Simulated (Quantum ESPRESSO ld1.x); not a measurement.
Task: These are the eigenvalues of the occupied orbitals of an atom or ion with whole-number occupations (Ry). All-electron calculation, scalar-relativistic Kohn-Sham, LDA (Slater exchange, VWN5 correlation), spin-polarised, spherical densities, point nucleus. Program: ld1.x of Quantum ESPRESSO 7.5.

orbital  eigenvalue
1s up      -9099.12
1s down    -9095.03
2s up      -2252.41
2s down    -2245.65
2p up      -2004.33

Which element is it, and in what charge state? The configuration may be excited. Open shells, if any, are filled with parallel spins first.

Result: Z = 91, protactinium, charge +85: Pa85+ in [He] 2s2 2p2. The list shows which subshells hold electrons but not how many an open one holds; the 1s level, -4549.6 hartree, gives Z - s = 95.4 by -(Z - s)^2/2, which with screening and relativity narrows Z to a few neighbours, and the depths of the outer levels then fix element, charge and occupations together.

The run behind this needed 0.62 s on one thread (processor not recorded).
